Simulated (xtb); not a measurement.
xtb input (GFN2-xTB):

```bash
xtb mol.xyz --gfn 2 --sp --chrg 1 --uhf 2
```
mol.xyz:
```
2

S     -0.00000000    -0.00000000    -0.57933392
F      0.00000000     0.00000000     1.02992697
```

Output:

```
-----------------------------------------------------------
     |                   =====================                   |
     |                           x T B                           |
     |                   =====================                   |
     |                         S. Grimme                         |
     |          Mulliken Center for Theoretical Chemistry        |
     |                    University of Bonn                     |
      -----------------------------------------------------------

   xtb is free software: you can redistribute it and/or modify it under
   the terms of the GNU Lesser General Public License as published by
   the Free Software Foundation, either version 3 of the License, or
   (at your option) any later version.

   xtb is distributed in the hope that it will be useful,
   but WITHOUT ANY WARRANTY; without even the implied warranty of
   MERCHANTABILITY or FITNESS FOR A PARTICULAR PURPOSE.  See the
   GNU Lesser General Public License for more details.

   Cite this work as:
   * C. Bannwarth, E. Caldeweyher, S. Ehlert, A. Hansen, P. Pracht,
     J. Seibert, S. Spicher, S. Grimme, WIREs Comput. Mol. Sci., 2020, 11,
     e01493. DOI: 10.1002/wcms.1493

   for GFN2-xTB:
   * C. Bannwarth, S. Ehlert and S. Grimme., J. Chem. Theory Comput., 2019,
     15, 1652-1671. DOI: 10.1021/acs.jctc.8b01176
   for GFN1-xTB:
   * S. Grimme, C. Bannwarth, P. Shushkov, J. Chem. Theory Comput., 2017,
     13, 1989-2009. DOI: 10.1021/acs.jctc.7b00118
   for GFN0-xTB:
   * P. Pracht, E. Caldeweyher, S. Ehlert, S. Grimme, ChemRxiv, 2019, preprint.
     DOI: 10.26434/chemrxiv.8326202.v1
   for GFN-FF:
   * S. Spicher and S. Grimme, Angew. Chem. Int. Ed., 2020, 59, 15665-15673.
     DOI: 10.1002/anie.202004239

   for ALPB and GBSA implicit solvation:
   * S. Ehlert, M. Stahn, S. Spicher, S. Grimme, J. Chem. Theory Comput.,
     2021, 17, 4250-4261. DOI: 10.1021/acs.jctc.1c00471

   for ddCOSMO and CPCM-X implicit solvation:
   * M. Stahn, S. Ehlert, S. Grimme, J. Phys. Chem. A,
     2023, XX, XXXX-XXXX. DOI: 10.1021/acs.jpca.3c04382

   for DFT-D4:
   * E. Caldeweyher, C. Bannwarth and S. Grimme, J. Chem. Phys., 2017,
     147, 034112. DOI: 10.1063/1.4993215
   * E. Caldeweyher, S. Ehlert, A. Hansen, H. Neugebauer, S. Spicher,
     C. Bannwarth and S. Grimme, J. Chem. Phys., 2019, 150, 154122.
     DOI: 10.1063/1.5090222
   * E. Caldeweyher, J.-M. Mewes, S. Ehlert and S. Grimme, Phys. Chem. Chem. Phys.
     2020, 22, 8499-8512. DOI: 10.1039/D0CP00502A

   for sTDA-xTB:
   * S. Grimme and C. Bannwarth, J. Chem. Phys., 2016, 145, 054103.
     DOI: 10.1063/1.4959605

   in the mass-spec context:
   * V. Asgeirsson, C. Bauer and S. Grimme, Chem. Sci., 2017, 8, 4879.
     DOI: 10.1039/c7sc00601b
   * J. Koopman and S. Grimme, ACS Omega 2019, 4, 12, 15120-15133.
     DOI: 10.1021/acsomega.9b02011

   for metadynamics refer to:
   * S. Grimme, J. Chem. Theory Comput., 2019, 155, 2847-2862
     DOI: 10.1021/acs.jctc.9b00143

   for SPH calculations refer to:
   * S. Spicher and S. Grimme, J. Chem. Theory Comput., 2021, 17, 1701-1714
     DOI: 10.1021/acs.jctc.0c01306

   for ONIOM refer to:
   * C. Plett, A. Katbashev, S. Ehlert, S. Grimme, M. Bursch,
     Phys. Chem. Chem. Phys., 2023, 25, 17860-17868. DOI: 10.1039/D3CP02178E

   for DIPRO refer to:
   * J. Kohn, N. Gildemeister, S. Grimme, D. Fazzi, A. Hansen,
     J. Chem. Phys., 2023, just accepted.

   for PTB refer to:
   * S. Grimme, M. Mueller, A. Hansen, J. Chem. Phys., 2023, 158, 124111.
     DOI: 10.1063/5.0137838

   with help from (in alphabetical order)
   P. Atkinson, C. Bannwarth, F. Bohle, G. Brandenburg, E. Caldeweyher
   M. Checinski, S. Dohm, S. Ehlert, S. Ehrlich, I. Gerasimov, C. Hölzer
   A. Katbashev, J. Kohn, J. Koopman, C. Lavigne, S. Lehtola, F. März, M. Müller,
   F. Musil, H. Neugebauer, J. Pisarek, C. Plett, P. Pracht, F. Pultar,
   J. Seibert, P. Shushkov, S. Spicher, M. Stahn, M. Steiner, T. Strunk,
   J. Stückrath, T. Rose, and J. Unsleber

   ID    Z sym.   atoms
    1   16 S      1
    2    9 F      2

           -------------------------------------------------
          |                Calculation Setup                |
           -------------------------------------------------

           -------------------------------------------------
          |                 G F N 2 - x T B                 |
           -------------------------------------------------

        Reference                      10.1021/acs.jctc.8b01176
      * Hamiltonian:
        H0-scaling (s, p, d)           1.850000    2.230000    2.230000
        zeta-weighting                 0.500000
      * Dispersion:
        s8                             2.700000
        a1                             0.520000
        a2                             5.000000
        s9                             5.000000
      * Repulsion:
        kExp                           1.500000    1.000000
        rExp                           1.000000
      * Coulomb:
        alpha                          2.000000
        third order                    shell-resolved
        anisotropic                    true
        a3                             3.000000
        a5                             4.000000
        cn-shift                       1.200000
        cn-exp                         4.000000
        max-rad                        5.000000

          ...................................................
          :                      SETUP                      :
          :.................................................:
          :  # basis functions                  14          :
          :  # atomic orbitals                  13          :
          :  # shells                            5          :
          :  # electrons                        12          :
          :  max. iterations                   250          :
          :  Hamiltonian                  GFN2-xTB          :
          :  restarted?                      false          :
          :  GBSA solvation                  false          :
          :  PC potential                    false          :
          :  electronic temp.          300.0000000     K    :
          :  accuracy                    1.0000000          :
          :  -> integral cutoff          0.2500000E+02      :
          :  -> integral neglect         0.1000000E-07      :
          :  -> SCF convergence          0.1000000E-05 Eh   :
          :  -> wf. convergence          0.1000000E-03 e    :
          :  Broyden damping             0.4000000          :
          :  net charge                          1          :
          :  unpaired electrons                  2          :
          ...................................................

 iter      E             dE          RMSdq      gap      omega  full diag
   1     -7.3480053 -0.734801E+01  0.107E+01    3.78       0.0  T
   2     -7.3793170 -0.313117E-01  0.301E+00    3.79       1.0  T
   3     -7.3795838 -0.266728E-03  0.159E+00    3.80       1.0  T
   4     -7.3796375 -0.537169E-04  0.402E-01    3.80       1.0  T
   5     -7.3796389 -0.142977E-05  0.218E-01    3.79       1.0  T
   6     -7.3796520 -0.130906E-04  0.321E-02    3.79       2.2  T
   7     -7.3796520  0.586358E-07  0.181E-02    3.79       3.9  T
   8     -7.3796522 -0.281708E-06  0.289E-03    3.79      24.4  T
   9     -7.3796522 -0.727123E-08  0.242E-04    3.79     292.7  T
  10     -7.3796522 -0.414868E-10  0.189E-05    3.79    3747.8  T

   *** convergence criteria satisfied after 10 iterations ***

         #    Occupation            Energy/Eh            Energy/eV
      -------------------------------------------------------------
         1        2.0000           -1.1198228             -30.4719
         2        2.0000           -1.0385884             -28.2614
         3        2.0000           -0.8370145             -22.7763
         4        2.0000           -0.8174283             -22.2434
         5        2.0000           -0.8174283             -22.2434
         6        1.0000           -0.6734350             -18.3251
         7        1.0000           -0.6734350             -18.3251 (HOMO)
         8                         -0.5341688             -14.5355 (LUMO)
         9                         -0.3064977              -8.3402
        10                         -0.3064977              -8.3402
        11                         -0.2652630              -7.2182
        12                         -0.2652630              -7.2182
        13                          0.1583631               4.3093
      -------------------------------------------------------------
                  HL-Gap            0.1392662 Eh            3.7896 eV
             Fermi-level           -0.6746167 Eh          -18.3573 eV

 transition dipole moment (au) for excitation:           6           7
     X       Y       Z
   0.0000   0.0000   0.0000  total (au/Debye):    0.000   0.000
 dE (eV)             :    0.000
 oscillator strength :  0.37579E-45

 SCC (total)                   0 d,  0 h,  0 min,  0.003 sec
 SCC setup                      ...        0 min,  0.000 sec (  4.520%)
 Dispersion                     ...        0 min,  0.000 sec (  1.191%)
 classical contributions        ...        0 min,  0.000 sec (  1.183%)
 integral evaluation            ...        0 min,  0.000 sec ( 12.071%)
 iterations                     ...        0 min,  0.001 sec ( 50.773%)
 molecular gradient             ...        0 min,  0.000 sec (  9.473%)
 printout                       ...        0 min,  0.001 sec ( 20.390%)

         :::::::::::::::::::::::::::::::::::::::::::::::::::::
         ::                     SUMMARY                     ::
         :::::::::::::::::::::::::::::::::::::::::::::::::::::
         :: total energy              -7.375764832555 Eh    ::
         :: gradient norm              0.040944701625 Eh/a0 ::
         :: HOMO-LUMO gap              3.789626835775 eV    ::
         ::.................................................::
         :: SCC energy                -7.379652243796 Eh    ::
         :: -> isotropic ES            0.146416691432 Eh    ::
         :: -> anisotropic ES          0.002696033536 Eh    ::
         :: -> anisotropic XC         -0.001114634054 Eh    ::
         :: -> dispersion             -0.000310345097 Eh    ::
         :: repulsion energy           0.003887411241 Eh    ::
         :: add. restraining           0.000000000000 Eh    ::
         :: total charge               1.000000000000 e     ::
         :::::::::::::::::::::::::::::::::::::::::::::::::::::

           -------------------------------------------------
          |                Property Printout                |
           -------------------------------------------------

    * Orbital Energies and Occupations

         #    Occupation            Energy/Eh            Energy/eV
      -------------------------------------------------------------
         1        2.0000           -1.1198228             -30.4719
         2        2.0000           -1.0385884             -28.2614
         3        2.0000           -0.8370145             -22.7763
         4        2.0000           -0.8174283             -22.2434
         5        2.0000           -0.8174283             -22.2434
         6        1.0000           -0.6734350             -18.3251
         7        1.0000           -0.6734350             -18.3251 (HOMO)
         8                         -0.5341688             -14.5355 (LUMO)
         9                         -0.3064977              -8.3402
        10                         -0.3064977              -8.3402
        11                         -0.2652630              -7.2182
        12                         -0.2652630              -7.2182
        13                          0.1583631               4.3093
      -------------------------------------------------------------
Note: The following floating-point exceptions are signalling: IEEE_DENORMAL
normal termination of xtb
                  HL-Gap            0.1392662 Eh            3.7896 eV
             Fermi-level           -0.6746167 Eh          -18.3573 eV

     #   Z          covCN         q      C6AA      α(0)
     1  16 S        0.788     1.112   101.914    17.075
     2   9 F        0.788    -0.112    10.370     3.804

 Mol. C6AA /au·bohr⁶  :        173.461031
 Mol. C8AA /au·bohr⁸  :       6941.607908
 Mol. α(0) /au        :         20.879290

Wiberg/Mayer (AO) data.
largest (>0.10) Wiberg bond orders for each atom

 ---------------------------------------------------------------------------
     #   Z sym  total        # sym  WBO       # sym  WBO       # sym  WBO
 ---------------------------------------------------------------------------
     1  16 S    1.378 --     2 F    1.378
     2   9 F    1.378 --     1 S    1.378
 ---------------------------------------------------------------------------

Topologies differ in total number of bonds
Writing topology from bond orders to xtbtopo.mol

molecular dipole:
                 x           y           z       tot (Debye)
 q only:        0.000       0.000      -1.437
   full:        0.000      -0.000      -1.469       3.733
molecular quadrupole (traceless):
                xx          xy          yy          xz          yz          zz
 q only:       -0.454       0.000      -0.454       0.000       0.000       0.907
  q+dip:       -0.122       0.000      -0.122      -0.000       0.000       0.245
   full:       -0.199       0.000      -0.199      -0.000       0.000       0.398

           -------------------------------------------------
          | TOTAL ENERGY               -7.375764832555 Eh   |
          | GRADIENT NORM               0.040944701625 Eh/α |
          | HOMO-LUMO GAP               3.789626835775 eV   |
           -------------------------------------------------

------------------------------------------------------------------------
------------------------------------------------------------------------
 total:
 SCF:
```
